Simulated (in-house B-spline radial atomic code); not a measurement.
## RPA and G0W0 on wB97X: Lv⁴⁺

Configuration [Rn] 5f14 6d10 7s2, mean-field start wB97X. Computed with an all-electron radial atomic-structure program (B-spline basis): all electrons, scalar-relativistic (spin-free one-electron X2C), finite nucleus, each spin shell either full or empty, empty states to l = 9 with an (l + 1/2)⁻⁴ tail; G0W0 by contour deformation at full frequency.

The configuration is carried over from the isoelectronic series.

Without the two-electron picture change, the correlation of inner shells comes somewhat too large for so heavy an element.

Command:
```bash
python run_gw.py task.json out
```
Settings (radii: box in bohr, nucleus in fm):
```
Z                        116
electrons                112
configuration            [Rn] 5f14 6d10 7s2
hamiltonian              x2c
method                   wb97x
lmax                     9
rms_radius               6.12259
spin_polarised           False
box_radius               11.96
intervals                66
ion_configuration        [Rn] 5f14 6d10 7s1
```

Run time, properties included: 15 s on 1 thread of AMD EPYC 9R45 96-Core Processor, on a shared host.

Energies (hartree):

```
                                     term         value
                         mean-field total  -51795.94387
Hartree-Fock functional on these orbitals  -51774.22172
                      direct second order       -12.386
                    second-order exchange        2.9614
                         SOSEX correction        2.8255
```

(1) What is the RPA correlation energy, and what remains with SOSEX?

Quasi-particle levels (eV):

```json
{"level": "7s", "occupied": "yes", "mean field": "-60.32", "Σx - vxc": "-0.61", "Σc": "?", "QP weight": "?", "G0W0": "?"}
{"level": "6d", "occupied": "yes", "mean field": "-67.84", "Σx - vxc": "-2.93", "Σc": "-0.65", "QP weight": "0.961", "G0W0": "-71.43"}
{"level": "7p", "occupied": "no", "mean field": "-33.08", "Σx - vxc": "1.53", "Σc": "-1.32", "QP weight": "0.978", "G0W0": "-32.87"}
```

G0W0 = mean field + (Σx - vxc) + Σc, with Σc (partial-wave tail included) taken at the quasi-particle energy. Only the outer levels were computed. Levels of low weight are left out.

(2) Where does G0W0 put 7s?

(3) What does it cost to remove one electron (to [Rn] 5f14 6d10 7s1) by differences of total energies, each species on its own start (correlation terms add to the Hartree-Fock functional)?

## Answers

(1) RPA gives -11.038 hartree (-2.68 eV per electron); RPA + SOSEX gives -8.2125, and the second-order doubles -9.4247 hartree (no singles). SOSEX takes back 26 % of the RPA value.

(2) At -62.92 eV, with Σc = -1.99 eV and a quasi-particle weight of 0.971.

(3) wB97X 61.86 eV, Hartree-Fock functional 60.47 eV, + RPA 62.70 eV, + RPA + SOSEX 62.28 eV, + second order 63.61 eV.
